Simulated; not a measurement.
Results of a calculation; reference values are marked as such.
Hs IV, 105 electrons, occupied as [Hg] 5f14 6p5.75 6d4.25 7s1 (fractional occupations, a model configuration). Code: a radial shooting solver on a logarithmic mesh with Libxc functionals. Model: Dirac Kohn-Sham, PBE, spin-unpolarised, spherical densities, point nucleus; open shells fill j = l - 1/2 first.

Unscreened Slater integrals over Kohn-Sham orbitals (hartree). Large and small components are both included. Empty in this configuration: 7p1/2.

| integral | value |
|---|---|
| F0(6d5/2,6d5/2) | 0.48577 |
| F2(6d5/2,6d5/2) | 0.26146 |
| F4(6d5/2,6d5/2) | 0.17574 |
| F0(6d5/2,7s1/2) | 0.41619 |
| G2(6d5/2,7s1/2) | 0.15780 |
| F0(6d5/2,6d3/2) | 0.49861 |
| F2(6d5/2,6d3/2) | 0.26753 |
| G2(6d5/2,6d3/2) | 0.26639 |
| G4(6d5/2,6d3/2) | 0.17918 |
| F0(6d5/2,6p3/2) | 0.55204 |
| F2(6d5/2,6p3/2) | 0.27566 |
| G1(6d5/2,6p3/2) | 0.31618 |
| G3(6d5/2,6p3/2) | 0.19903 |
| F0(6d5/2,7p1/2) | 0.37658 |
| G3(6d5/2,7p1/2) | 0.094413 |
| F0(7s1/2,7s1/2) | 0.37787 |
| F0(7s1/2,6d3/2) | 0.42286 |
| G2(7s1/2,6d3/2) | 0.14308 |
| F0(7s1/2,6p3/2) | 0.44881 |
| G1(7s1/2,6p3/2) | 0.070492 |
| F0(7s1/2,7p1/2) | 0.34999 |
| G1(7s1/2,7p1/2) | 0.23608 |
| F0(6d3/2,6d3/2) | 0.51286 |
| F2(6d3/2,6d3/2) | 0.27583 |
| F0(6d3/2,6p3/2) | 0.57309 |
| F2(6d3/2,6p3/2) | 0.29433 |
| G1(6d3/2,6p3/2) | 0.35280 |
| G3(6d3/2,6p3/2) | 0.22155 |
| F0(6d3/2,7p1/2) | 0.38122 |
| G1(6d3/2,7p1/2) | 0.11318 |
| F0(6p3/2,6p3/2) | 0.66873 |
| F2(6p3/2,6p3/2) | 0.36724 |
| F0(6p3/2,7p1/2) | 0.39921 |
| G2(6p3/2,7p1/2) | 0.037308 |
| F0(7p1/2,7p1/2) | 0.32890 |

Run time: the run behind this took 0.33 s on one thread of Arm Neoverse N1. The host was shared with other jobs, which can slow a run.
